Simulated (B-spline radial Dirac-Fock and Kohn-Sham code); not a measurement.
# EELS cross sections of the Bk O2 edge

System: atomic berkelium, [Rn] 5f9 7s2. The computed values come from a B-spline atomic structure program: the first Born approximation with generalised oscillator strengths from a Dirac-Hartree-Slater potential (longitudinal and transverse terms; continuum final states only, so no white lines or fine structure). The edge is taken at 326.0 eV (tabulated value).

Generalised oscillator strength df/dE of the whole subshell in 10⁻³ per eV, against momentum transfer:

```
q (1/a₀)  3 eV above  65 eV above  150 eV above  200 eV above
  0.0400        1.27        0.645         0.361         0.284
  0.0527        1.27        0.645         0.361         0.284
  0.0695        1.27        0.646         0.362         0.284
  0.0916        1.28        0.648         0.362         0.284
   0.121        1.28        0.651         0.363         0.285
   0.159        1.29        0.656         0.365         0.286
   0.210        1.30        0.664         0.368         0.288
   0.277        1.32        0.679         0.373         0.290
   0.365        1.35        0.705         0.382         0.296
   0.481        1.41        0.751         0.398         0.305
   0.634        1.51        0.833         0.427         0.321
   0.836        1.68        0.979         0.482         0.351
    1.10        1.94         1.24         0.590         0.410
    1.45        2.33         1.68         0.807         0.528
    1.91        2.79         2.39          1.25         0.778
    2.52        3.10         3.31          2.09          1.30
    3.33        2.82         3.92          3.30          2.25
    4.39        1.84         3.34          3.98          3.20
    5.78       0.839         1.78          2.93          2.80
    7.62       0.248        0.574          1.19          1.30
    10.0      0.0176       0.0741         0.225         0.280
    13.2     0.00269      0.00407        0.0160        0.0221
    17.5     0.00148      0.00250       0.00344       0.00395
    23.0    0.000338     0.000664      0.000905       0.00104
    30.3    3.21e-05     0.000114      0.000144      0.000162
    40.0    1.49e-05     2.51e-05      3.06e-05      3.39e-05
```

As q goes to zero the values tend to the optical oscillator strength. At 200 eV above the edge the largest value on this grid is at q = 4.39 per a₀; a free electron at rest would take up the loss of 526 eV at q = 6.22 per a₀, where the Bethe ridge forms once the loss is well above the edge energy.
